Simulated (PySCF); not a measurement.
These 3 structures share the formula C8H12O3. Method used: PBE0-D3(BJ)/def2-SVP geometry optimisation, gas phase in PySCF. Energies are electronic, without zero-point or thermal terms, for one conformer each. No frequencies were run at this level. Point groups hold within 0.08 Å.

Question: Rank from lowest to highest electronic energy at this level (kcal/mol).
A. `[CH2:1]=[C:2]1[C@@H:3]([C:4](=[O:5])[O:6][CH3:7])[CH2:8][C@@H:9]1[O:10][CH3:11]` with C2–C3–C4–O5 85°, C3–C4–O6–C7 176°, C8–C9–O10–C11 79°, C1–C2–C3–C4 92°, C2–C3–C8–C9 -16°, C3–C8–C9–O10 135°, C1–C2–C9–C8 154°
B. `[CH3:1][C@@:2]1([O:3][CH:4]=[O:5])[CH2:6][C@@H:7]2[CH2:8][CH2:9][C@H:10]1[O:11]2` with C1–C2–O3–C4 -69°, C2–O3–C4–O5 -3°
C. `[CH3:1][O:2][C:3]1=[CH:4][O:5][CH:6]=[C:7]([CH:8]([CH3:9])[CH3:10])[O:11]1` with C1–O2–C3–C4 -127°, C6–C7–C8–C9 -116°

Answer: B (0.0), A (40.3), C (51.5).

As drawn, the lowest has a C=O bond and a C(=O)–O unit, which the highest lacks; the highest has a C=C bond outside aromatic rings, which the lowest lacks.

| SMILES | E (Eh) | E rel (kcal/mol) | dipole (D) | point group | A, B, C (MHz) |
| --- | --- | --- | --- | --- | --- |
| C[C@@]1(OC=O)C[C@@H]2CC[C@H]1O2 | -536.77140 | 0.0 | 2.39 | C1 | 1977, 1024, 898.5 |
| C=C1[C@@H](C(=O)OC)C[C@@H]1OC | -536.70713 | 40.3 | 0.81 | C1 | 2405, 613.0, 541.2 |
| COC1=COC=C(C(C)C)O1 | -536.68928 | 51.5 | 1.86 | C1 | 1527, 873.7, 644.3 |

Cost: 3 timed runs behind this (PBE0-D3(BJ)/def2-SVP geometry optimisation; inputs of 23 atoms) needed 2.4 to 4.9 min of wall time each, on 1 to 2 threads of Intel Xeon Platinum 8488C or Intel Xeon at 2.7 GHz (where recorded). Some hosts were shared with other jobs, which can slow a run.
